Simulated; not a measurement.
Values are calculated unless marked as measured or tabulated.
Sum of <r^2> over all electrons (bohr^2) across the periodic table, ions of charge +2 in their NIST ground configurations, period by period with the f blocks last; some elements are not shown. Code: a radial shooting solver on a logarithmic mesh with Libxc functionals. Model: Dirac Kohn-Sham, PBE, spin-unpolarised, spherical densities, finite nucleus; open shells are shared between the two j in proportion to 2j + 1; Fermi nuclear charge, rms radius of each element as measured or else 0.836 A^(1/3) + 0.57 fm.

Be 0.474  B 3.45  C 4.57  N 4.99  O 5.13  F 5.13  Ne 5.05
Mg 4.80  Al 9.29  Si 11.7  P 13.9  S 15.0  Cl 15.5  Ar 15.6
K 15.5  Ca 15.3  Sc 16.3  Ti 16.8  V 16.9  Cr 16.8  Mn 16.6  Fe 16.4  Co 16.2  Ni 15.9  Cu 15.6  Zn 15.3  Ga 17.8  Ge 19.6  As 22.3  Se 24.0  Br 25.1  Kr 25.7
Rb 26.1  Sr 26.2  Zr 30.4  Nb 31.1  Mo 31.3  Tc 31.3  Ru 31.1  Rh 30.8  Pd 30.4  Ag 30.0  Cd 29.6  In 32.3  Sn 34.4  Sb 37.9  Te 40.2  I 41.8  Xe 42.9
Cs 43.6  Ba 44.0  Lu 42.7  Hf 40.4  Ta 41.5  W 42.1  Re 42.5  Os 42.6  Ir 42.6  Pt 42.5  Au 42.3  Hg 42.1  Tl 44.2  Pb 45.9  Bi 49.6  Po 52.4  At 54.4  Rn 55.9
Fr 57.0  Ra 57.8  Lr 57.0  Rf 61.4  Db 60.3  Sg 61.1  Bh 61.6  Hs 61.9
La 47.5  Ce 43.4  Pr 42.8  Nd 42.1  Pm 41.4  Sm 40.8  Eu 40.1  Gd 42.6  Tb 38.9  Dy 38.3  Ho 37.7  Er 37.2  Tm 36.7  Yb 36.1
Ac 67.9  Th 63.0  Pa 62.6  U 58.5  Np 57.8  Pu 57.1  Am 56.4  Cm 55.6  Bk 54.9  Cf 54.2  Es 53.5  Fm 52.8  Md 52.1  No 51.4

Run times: 103 timed runs behind this took 0.02 to 2.6 s of wall time each (median 0.13 s), on one thread (processor not recorded).
